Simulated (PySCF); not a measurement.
Here is a job for PySCF.
```python
from pyscf import gto, scf, mp

mol = gto.M(
    atom='''
Si    1.46950070    0.67524300   -0.00431472
C     0.24995850   -0.77336248   -0.14074454
Si   -1.58286457   -0.32449931    0.06814671
H     2.83970087    0.18299439   -0.18517777
H     1.18101404    1.66895244   -1.04054280
H     1.35867644    1.29737643    1.31671504
H     0.51380546   -1.52489859    0.60468436
H     0.38453397   -1.25453083   -1.11051382
H    -1.98252766    0.63279647   -0.96544211
H    -1.80486526    0.26122046    1.39181573
H    -2.40299462   -1.53414758   -0.06071914
''',
    basis='cc-pvdz',
    verbose=4,
)

mf = scf.RHF(mol)
mf.kernel()

pt = mp.MP2(mf, frozen=11)
pt.kernel()
print('E(MP2) = %.10f' % pt.e_tot)
```

Problem. What number of basis functions does PySCF with MP2/cc-pVDZ give?

Solution. 90

Problem. Estimate the SCF-reference Mulliken (on the basis functions themselves) charges in atom order that MP2/cc-pVDZ returns for this input.

Solution. Si1 0.54, C2 -0.48, Si3 0.54, H4 -0.12, H5 -0.12, H6 -0.12, H7 0.07, H8 0.07, H9 -0.12, H10 -0.12, H11 -0.12

Problem. Predict the total energy from MP2/cc-pVDZ.

Solution. -1241.485246 Ry

Problem. Predict the MP2 correlation energy from MP2/cc-pVDZ.

Solution. -0.3587 Eh

Problem. Give the SCF-reference HOMO-LUMO gap at the level MP2/cc-pVDZ.

Solution. 15.47 eV

Problem. What is the computed SCF-reference dipole moment (MP2/cc-pVDZ)?

Solution. 0.64 D
